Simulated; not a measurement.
Species: Sg6+. Configuration: [Rn] 5f14. Method: scalar-relativistic Kohn-Sham, RPBE, spin-polarised, spherical densities, finite nucleus; Fermi nuclear charge, rms radius 5.97 fm (estimated from 0.836 A^(1/3) + 0.57 fm); computed with a radial shooting solver on a logarithmic mesh with Libxc functionals.

Local quantities along the radius. ELF = 1/(1 + alpha^2) is the electron localisation function; alpha = (tau - tau_W)/tau_unif compares the Pauli kinetic energy density with that of the uniform gas (summed over spins). tau is taken from the large components.

```
   r/bohr * ELF (the largest magnitude, 1, reaches the edge; | marks zero)
0.0009944 |                                                      *
 0.001337 |                                                      *
 0.001798 |                                                      *
 0.002436 |                                                      *
 0.003275 |                                                      *
 0.004404 |                                                     *
  0.00592 |                                                    *
  0.00796 |                                             *
  0.01079 |                             *
   0.0145 |                  *
   0.0195 |                       *
  0.02622 |                                    *
  0.03525 |                                        *
  0.04777 |                           *
  0.06423 |                   *
  0.08635 |                                 *
   0.1161 |                                   *
   0.1573 |                 *
   0.2115 |                               *
   0.2844 |                                    *
   0.3824 |                *
   0.5141 |                             *
   0.6967 |                                *
   0.9367 |                         *
    1.259 |                             *
    1.693 |                       *
    2.277 |     *
    3.085 *
    4.148 *
```

On this mesh the ELF has minima near r = 0.015, 0.064, 0.16, 0.38, 0.94 bohr, which separate the shells, and maxima near 0.031 (0.74), 0.10 (0.70), 0.24 (0.70), 0.60 (0.64), 1.3 (0.54).

Timing: the calculation behind this took 0.65 s (wall time) on one thread of Intel Xeon Platinum 8259CL. The host was shared with other jobs, which can slow a run.
